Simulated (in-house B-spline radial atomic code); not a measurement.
Orbital energies and mean radii along the 97-electron series, configuration [Rn] 5f11. The effective charge is n√(-2ε), a non-relativistic measure. Computed with a radial B-spline atomic code at the basis-set limit: non-relativistic Hartree-Fock, average of the configuration, point nuclei.

This level leaves out relativity, spin-orbit splitting included, which matters for heavy ions.

```
 ion    Z  energy of 4f (Eh)  mean radius of 4f (bohr)  energy of 4d (Eh)  mean radius of 4d (bohr)  effective charge of 4f
Es2+   99            -23.583                   0.30507            -38.336                   0.32288                  27.471
Fm3+  100            -25.312                   0.29985             -40.34                   0.31817                   28.46
Md4+  101                  ?                         ?                  ?                         ?                       ?
No5+  102            -29.044                   0.28997            -44.623                   0.30913                  30.486
Lr6+  103                  ?                         ?                  ?                         ?                       ?
Rf7+  104            -33.109                   0.28073            -49.241                   0.30057                   32.55
```

Question: Fill in the row of Md4+.

Answer: energy of 4f (Eh): -27.134; mean radius of 4f (bohr): 0.29483; energy of 4d (Eh): -42.438; mean radius of 4d (bohr): 0.31358; effective charge of 4f: 29.467.

Question: Fill in the row of Lr6+.

Answer: energy of 4f (Eh): -31.036; mean radius of 4f (bohr): 0.28527; energy of 4d (Eh): -46.892; mean radius of 4d (bohr): 0.30479; effective charge of 4f: 31.514.

Question: How does the screening of 4f change?

Answer: Z less the effective charge goes from 71.53 at Z = 99 to 71.45 at Z = 104.

Cost: 6 timed runs behind this took 0.1 to 0.16 s of wall time each (median 0.14 s), on one thread (processor not recorded).
